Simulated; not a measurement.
Program: an electronic-structure code. Geometries: PBE0-D4/def2-TZVP. ΔE: electronic, gas phase. CCSD(T)/CBS is the MP2 limit (def2-TZVPP, def2-QZVPP) plus CCSD(T) − MP2 in def2-TZVPP, frozen cores. Functionals use def2-TZVPP. Each species was taken in one conformer, which may not be the lowest.

Consider the cleavage of the P–B bond: `C#CBP` + `O[SiH2]O` → `O[SiH2]OP` + `BC#C`.

```json
{"level": "r2SCAN", "ΔE (eV)": "0.58"}
{"level": "CAM-B3LYP", "ΔE (eV)": "0.40"}
```

(1) What does CCSD(T)/CBS give? (Best estimate.)

Largest T1 diagnostic among the species: 0.017.

Answers

(1) Computed: +0.48 eV. The listed levels differ from it by 0.10, -0.08 eV.

From BLYP to BHLYP (50 % exact exchange), in def2-TZVPP and without D4, ΔE moves by −0.11 eV. Leaving LDA and LC-ωPBE aside and taking each functional with its dispersion term where it has one, the values, not all of them listed here, spread over 0.30 eV, from BHLYP-D4 to PBE-D4. LDA lies +0.06 eV from PBE without D4. At CCSD(T), def2-SVP lies +0.12 eV from the extrapolated value and def2-TZVPP +0.01 eV.

CCSD(T)/CBS has its own doubt, a few kJ/mol and more with outer-core shells, so smaller differences from it don't rank the levels.

Wall-clock times of runs on species here (6 to 9 atoms): CCSD(T)/def2-SVP single point (4 runs), 0.6 to 2.8 s each; PBE0-D4/def2-TZVP vibrational analysis (3 runs), 27 s to 1.9 min each. They ran on 2 to 4 threads of Arm Neoverse V1 or Arm Neoverse V2 (where recorded). Some hosts were shared with other jobs. The program was a development build.
